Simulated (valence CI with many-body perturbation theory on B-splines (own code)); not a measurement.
## E1 line list for Ac LVIII

Calculated by configuration interaction combined with many-body perturbation theory (CI+MBPT): four valence electrons over a frozen Dirac-Fock core [Ar] 3d10, radial functions for each j: 11 s, 11 p, 10 d, 8 f, 5 g, 2 h, with the one-electron correlation potential Σ1, the two-electron term Σ2, the three-electron term Σ3, Breit, model QED; selected CI, second order for the rest, scaled by the run's own slope (own B-spline code, finite nucleus).

The last digits are not significant, and no measured levels were compared; by estimate large intervals hold to a few tenths of a per cent, small ones and those within an open d or f shell to about a per cent. Among the levels kept, up to 450 cm⁻¹ of a level comes from second order outside the variational space, and about a tenth of that is noise between levels of different J, which matters for small intervals.

Lines 1 to 50 of 580 in falling wavelength, among levels below 89.068 Ry, chosen from the strongest by gf and those to the six lowest levels. Wavelengths and rates use the calculated energies. Electric multipoles are in the length gauge, E1 and E2 with the static RPA response of the core. Weak lines are less certain than strong ones. Lines between different terms over intervals too small for the method are left out, as are lines whose strength nearly cancels. Where a level lies close to another of its J and parity, the split of strength between their lines is uncertain. The highest levels of a list are the least certain.

Levels are named by their leading jj configuration (3d3/2^4 stands for four electrons in 3d with j = 3/2), which in mixed levels can hold well under half, so a name can repeat and another be missing. Letters in brackets count levels of one name in rising energy.

```
λ vac (Å)                           Upper                           Lower   A (s⁻¹)  S (a.u.)
    115.4              (4s^2 4p3/2^2) J=2          (4s 4p1/2^2 4p3/2) J=1  8.12e+07  3.08e-04
    111.1          (4s 4p1/2 4d3/2^2) J=3              (4s^2 4d3/2^2) J=2  1.49e+10  7.04e-02
    103.8              (4s^2 4p3/2^2) J=0          (4s 4p1/2^2 4p3/2) J=1  1.71e+08  9.45e-05
    103.6      (4s 4p1/2 4p3/2 4d3/2) J=4          (4s^2 4p3/2 4d3/2) J=3  1.82e+10  8.98e-02
    102.9      (4s 4p1/2 4d3/2 4d5/2) J=5          (4s^2 4d3/2 4d5/2) J=4  2.12e+10  1.25e-01
    98.53  (4s 4p1/2 4p3/2 4f5/2) J=4 [b]          (4s^2 4p3/2 4f5/2) J=3  1.28e+10  5.45e-02
    98.13              (4s^2 4p3/2^2) J=2          (4s 4p1/2^2 4p3/2) J=2  8.75e+07  2.04e-04
    96.10  (4s 4p1/2 4d3/2 4d5/2) J=3 [b]          (4s^2 4d3/2 4d5/2) J=3  1.62e+10  4.96e-02
    96.01          (4s 4p1/2 4d5/2^2) J=5              (4s^2 4d5/2^2) J=4  2.84e+10  1.36e-01
    95.89      (4s 4p1/2 4p3/2 4f5/2) J=5          (4s^2 4p3/2 4f7/2) J=4  1.44e+10  6.91e-02
    95.45      (4s 4p1/2 4p3/2 4f7/2) J=6          (4s^2 4p3/2 4f7/2) J=5  3.05e+10  1.70e-01
    94.65  (4s 4p1/2 4p3/2 4f7/2) J=5 [b]          (4s^2 4p3/2 4f5/2) J=4  2.55e+10  1.17e-01
    94.51      (4s 4p1/2 4p3/2 4d5/2) J=5          (4s^2 4p3/2 4d5/2) J=4  2.68e+10  1.23e-01
    93.83          (4s 4p1/2^2 4p3/2) J=2          (4s^2 4p1/2 4p3/2) J=2  2.14e+10  4.36e-02
    93.02       (4p1/2^2 4p3/2 4d5/2) J=4  (4s 4p1/2 4p3/2 4d5/2) J=3 [c]  1.92e+10  6.86e-02
    92.87      (4s 4p1/2 4d5/2^2) J=3 [a]              (4s^2 4d5/2^2) J=2  3.11e+10  8.60e-02
    92.69  (4s 4p1/2 4p3/2 4f5/2) J=4 [a]          (4s^2 4d3/2 4d5/2) J=4  1.48e+10  5.24e-02
    92.65  (4s 4p1/2 4p3/2 4d5/2) J=4 [c]          (4s^2 4p3/2 4d5/2) J=3  1.85e+10  6.53e-02
    92.45  (4s 4p1/2 4p3/2 4f5/2) J=4 [d]          (4s^2 4p3/2 4f5/2) J=4  1.32e+10  4.64e-02
    92.42          (4s 4p1/2^2 4f5/2) J=3          (4s^2 4p1/2 4f5/2) J=2  3.31e+10  9.02e-02
    92.38          (4s 4p1/2 4p3/2^2) J=3              (4s^2 4p3/2^2) J=2  2.54e+10  6.92e-02
    92.29       (4p1/2^2 4p3/2 4d5/2) J=3  (4s 4p1/2 4p3/2 4d5/2) J=2 [d]  2.30e+10  6.26e-02
    92.15          (4s 4p1/2^2 4d5/2) J=3          (4s^2 4p1/2 4d5/2) J=3  2.27e+10  6.14e-02
    91.30          (4s 4p1/2^2 4d5/2) J=3          (4s^2 4p1/2 4d5/2) J=2  3.18e+10  8.36e-02
    90.70  (4s 4p1/2 4p3/2 4f5/2) J=3 [b]          (4s^2 4p3/2 4f5/2) J=3  1.79e+10  4.62e-02
    90.50       (4p1/2^2 4p3/2 4d5/2) J=3  (4s 4p1/2 4p3/2 4d5/2) J=3 [d]  2.67e+10  6.84e-02
    90.24          (4s 4p1/2^2 4f7/2) J=4          (4s^2 4p1/2 4f7/2) J=4  2.59e+10  8.47e-02
    90.06          (4s 4p1/2^2 4p3/2) J=2          (4s^2 4p1/2 4p3/2) J=1  2.45e+10  4.41e-02
    90.04          (4s 4p1/2^2 4f7/2) J=4          (4s^2 4p1/2 4f7/2) J=3  4.32e+10  1.40e-01
    89.94  (4s 4p1/2 4p3/2 4f7/2) J=4 [b]          (4s^2 4p3/2 4f7/2) J=4  1.90e+10  6.14e-02
    89.92  (4s 4p1/2 4p3/2 4d3/2) J=3 [c]          (4s^2 4p3/2 4d3/2) J=3  3.00e+10  7.54e-02
    89.53      (4s 4p1/2 4d5/2^2) J=2 [b]              (4s^2 4d5/2^2) J=2  3.36e+10  5.95e-02
    89.04          (4s 4p1/2^2 4d3/2) J=1          (4s^2 4p1/2 4d3/2) J=2  4.98e+10  5.20e-02
    88.83       (4p1/2^2 4p3/2 4d5/2) J=4  (4s 4p1/2 4p3/2 4d5/2) J=4 [b]  1.61e+10  5.01e-02
    88.44      (4s 4p1/2 4d5/2^2) J=4 [b]              (4s^2 4d5/2^2) J=4  3.08e+10  9.45e-02
    88.43  (4s 4p1/2 4p3/2 4d5/2) J=2 [c]          (4s^2 4p3/2 4d5/2) J=1  3.35e+10  5.72e-02
    88.39       (4p1/2^2 4p3/2 4d3/2) J=2  (4s 4p1/2 4p3/2 4d3/2) J=2 [b]  3.03e+10  5.17e-02
    88.10       (4p1/2^2 4p3/2 4d3/2) J=3  (4s 4p1/2 4p3/2 4d3/2) J=3 [c]  3.81e+10  9.01e-02
    88.03          (4s 4p1/2^2 4f5/2) J=2          (4s^2 4p1/2 4f5/2) J=3  5.06e+10  8.51e-02
    87.40          (4s 4p1/2^2 4f7/2) J=3          (4s^2 4p1/2 4f7/2) J=4  5.03e+10  1.16e-01
    87.24  (4s 4p1/2 4p3/2 4d5/2) J=2 [b]          (4s^2 4p3/2 4d5/2) J=2  2.80e+10  4.59e-02
    87.21          (4s 4p1/2^2 4f5/2) J=3          (4s^2 4p1/2 4f5/2) J=3  3.07e+10  7.03e-02
    86.49      (4s 4p1/2 4d5/2^2) J=3 [b]              (4s^2 4d5/2^2) J=4  4.09e+10  9.15e-02
    86.21  (4s 4p1/2 4p3/2 4f7/2) J=3 [e]          (4s^2 4p3/2 4f7/2) J=2  3.93e+10  8.70e-02
    86.04  (4s 4p1/2 4d3/2 4d5/2) J=3 [d]          (4s^2 4d3/2 4d5/2) J=4  2.11e+10  4.64e-02
    85.89          (4s 4p1/2^2 4d3/2) J=2          (4s^2 4p1/2 4d3/2) J=2  3.57e+10  5.58e-02
    85.77  (4s 4p1/2 4p3/2 4f7/2) J=4 [c]          (4s^2 4p3/2 4f5/2) J=4  1.96e+10  5.48e-02
    85.58       (4p1/2^2 4p3/2 4d5/2) J=2  (4s 4p1/2 4p3/2 4d5/2) J=2 [b]  4.02e+10  6.21e-02
    85.56  (4s 4p1/2 4p3/2 4f5/2) J=2 [c]          (4s^2 4p3/2 4f5/2) J=1  3.14e+10  4.85e-02
    85.48          (4s 4p1/2^2 4d5/2) J=2          (4s^2 4p1/2 4d5/2) J=3  5.50e+10  8.47e-02
```

The calculation behind this needed 2.3 min (wall time) on one thread of Arm Neoverse V2. The host was shared, so the time is rough.
